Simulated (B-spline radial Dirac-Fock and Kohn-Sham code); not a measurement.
## Binding energies of Tc⁷⁺

System: Tc⁷⁺, configuration [Ar] 3d10 4s2 4p6, inside a Watson sphere of charge -7 and radius 2 Å (a model of the Madelung potential; inside it an electron's potential energy is raised by 50.4 eV); nuclear rms radius 4.4112 fm (A = 97).

The run's input, task.json:

```json
{"items": [{
  "Z": 43,
  "q": 7,
  "cfg": [[1, 0, 2], [2, 0, 2], [2, 1, 6], [3, 0, 2], [3, 1, 6], [3, 2, 10], [4, 0, 2], [4, 1, 6]],
  "A": 97,
  "rrms": 4.4112,
  "watson": [-7, 2.0],
  "do": ["binding"]
}]}
```

Launch: `python xray_run.py task.json out`

Level of theory: multi-electron Dirac-Fock with separately optimised hole states, Breit and Lamb-shift corrections added in first order; a radial B-spline solver. Electron correlation is not included. Energies are counted from the vacuum level.

All terms are in eV, carry their sign (relaxation lowers the binding energy) and add up to the binding energy; ⟨r⟩ is the mean radius of the orbital in the initial state.

```tsv
subshell	−ε (Koopmans)	relaxation	Gaunt	retardation	self-energy	vacuum polarisation	binding energy	⟨r⟩ (bohr)
1s	21232.1	-53.36	-42.39	3.19	-22.17	2.61	21120.0	0.034
2s	3156.5	-24.85	-3.52	0.17	-2.57	0.28	3126.0	0.149
2p1/2	2905.2	-27.80	-6.42	0.70	0.24	-0.01	2872.0	0.127
2p3/2	2786.3	-27.01	-4.58	0.81	0.00	-0.02	2755.5	0.132
3s	629.5	-6.66	-0.44	0.01	-0.48	0.05	622.0	0.412
3p1/2	531.6	-6.92	-0.87	0.09	0.05	0.00	523.9	0.406
3p3/2	510.9	-6.64	-0.56	0.11	0.01	0.00	503.8	0.416
3d3/2	338.5	-7.66	-0.18	0.00	0.05	0.00	330.7	0.395
3d5/2	334.6	-7.54	-0.04	0.00	0.04	0.00	327.0	0.398
4s	138.0	-0.75	-0.07	0.00	-0.09	0.01	137.1	1.017
4p1/2	103.8	-0.73	-0.13	0.02	0.01	0.00	103.0	1.080
4p3/2	100.3	-0.69	-0.08	0.02	0.00	0.00	99.52	1.101
```

For the deepest level, K (1s), the Breit terms make up -0.186 % of the binding energy, QED -0.093 % and orbital relaxation -0.253 %.

Spin-orbit splittings: 2p 116.5 eV, 3p 20.11 eV, 3d 3.68 eV, 4p 3.48 eV.

Values without a named source are computed, but for edge energies of neutral atoms, which are taken from tables.
